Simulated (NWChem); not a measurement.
Molecule: C$_{2}$H$_{6}$O$_{2}$Si; SMILES O[C@H]1CO[SiH2]1

```xyz
11

O      0.2672    -1.9418     0.3340
C      0.0252    -0.8081    -0.4953
C     -1.2960    -0.1098    -0.0669
O     -0.8403     1.2301     0.2867
Si     0.7831     0.8849    -0.0119
H      1.1580    -2.2711     0.1401
H      0.0194    -1.0843    -1.5593
H     -2.0447    -0.0418    -0.8639
H     -1.7285    -0.6125     0.8047
H      1.3994     1.7509    -1.0588
H      1.6729     0.8887     1.1836
```
Atoms are numbered in this order, from 1.

Geometry: optimised at B3LYP/6-31G* (spherical d). B3LYP is NWChem's, with the RPA form of VWN correlation.

**Question.** Give the principal values of the shielding tensors (ppm) of O1, C2, C3, O4, Si5 from B3LYP/6-31G* (spherical d), GIAO (NWChem), with their diamagnetic and paramagnetic parts as GIAO splits them.

**Answer.** 
```json
[
 {"atom": "O1", "σ11": "241.2", "σ22": "261.7", "σ33": "381.4", "isotropic": "294.8", "diamagnetic": "388.7", "paramagnetic": "-93.9"},
 {"atom": "C2", "σ11": "93.4", "σ22": "120.2", "σ33": "145.5", "isotropic": "119.7", "diamagnetic": "243.3", "paramagnetic": "-123.5"},
 {"atom": "C3", "σ11": "75.6", "σ22": "102.2", "σ33": "153.5", "isotropic": "110.4", "diamagnetic": "248.1", "paramagnetic": "-137.7"},
 {"atom": "O4", "σ11": "266.0", "σ22": "296.7", "σ33": "350.5", "isotropic": "304.4", "diamagnetic": "389.6", "paramagnetic": "-85.2"},
 {"atom": "Si5", "σ11": "326.0", "σ22": "354.1", "σ33": "455.5", "isotropic": "378.5", "diamagnetic": "881.2", "paramagnetic": "-502.7"}
]
```
